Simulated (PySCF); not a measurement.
Does the drawn structure hold up?

C6H8N. Drawn bonds (atoms numbered from 1): C1–C2, C2–C3, C3≡C4, C4–C5, C2–C6, C6=N7, C1–H8, C1–H9, C2–H10, C5–H11, C5–H12, C5–H13, C6–H14, N7–H15. Doublet state.

Geometry after optimisation with GFN2-xTB (Å):

```
atom  x, y, z in Å
C1    -1.691    0.919   -0.455
C2    -0.505    0.117   -0.836
C3     0.698    0.166   -0.106
C4     1.706    0.177    0.555
C5     2.935    0.218    1.311
C6    -1.769   -0.543   -0.061
N7    -2.510   -1.373   -0.798
H8    -2.354    1.221   -1.251
H9    -1.588    1.626    0.356
H10   -0.433   -0.212   -1.864
H11    3.421    1.185    1.182
H12    2.726    0.069    2.370
H13    3.611   -0.565    0.969
H14   -1.526   -0.754    0.986
H15   -2.726   -2.243   -0.324
```

Here a drawn bond counts as lost beyond 1.3 times the sum of covalent radii plus 0.1 Å; another pair counts as a new contact within 1.08 times that sum, or 1.2 times among H, C, N, O, F, S and Cl. Covalent radii used (Å): C 0.73, H 0.31, N 0.71.

Which drawn bonds no longer describe this geometry, and which new contacts appear?

No drawn bond is lost. New contacts: C1–C6 (1.52 Å; radii sum 1.46 Å). The tight-binding optimisation can itself be at fault, so a check at a higher level is due before the drawing is dismissed.

How long is each drawn bond in this geometry?

```json
{"drawn bond": "C1–C2", "length (Å)": "1.481", "over radii sum": "1.01"}
{"drawn bond": "C2–C3", "length (Å)": "1.408", "over radii sum": "0.96"}
{"drawn bond": "C3–C4", "length (Å)": "1.205", "over radii sum": "0.83"}
{"drawn bond": "C4–C5", "length (Å)": "1.444", "over radii sum": "0.99"}
{"drawn bond": "C2–C6", "length (Å)": "1.623", "over radii sum": "1.11"}
{"drawn bond": "C6–N7", "length (Å)": "1.334", "over radii sum": "0.93"}
{"drawn bond": "C1–H8", "length (Å)": "1.079", "over radii sum": "1.04"}
{"drawn bond": "C1–H9", "length (Å)": "1.080", "over radii sum": "1.04"}
{"drawn bond": "C2–H10", "length (Å)": "1.082", "over radii sum": "1.04"}
{"drawn bond": "C5–H11", "length (Å)": "1.090", "over radii sum": "1.05"}
{"drawn bond": "C5–H12", "length (Å)": "1.090", "over radii sum": "1.05"}
{"drawn bond": "C5–H13", "length (Å)": "1.090", "over radii sum": "1.05"}
{"drawn bond": "C6–H14", "length (Å)": "1.095", "over radii sum": "1.05"}
{"drawn bond": "N7–H15", "length (Å)": "1.015", "over radii sum": "1.00"}
```

The numbers are calculated, not measured.

Cost: the run behind this (15 atoms in its input) needed 41 s of wall time on one thread of Arm Neoverse V2, with a peak memory of 0.99 GiB. The host was shared with other jobs.
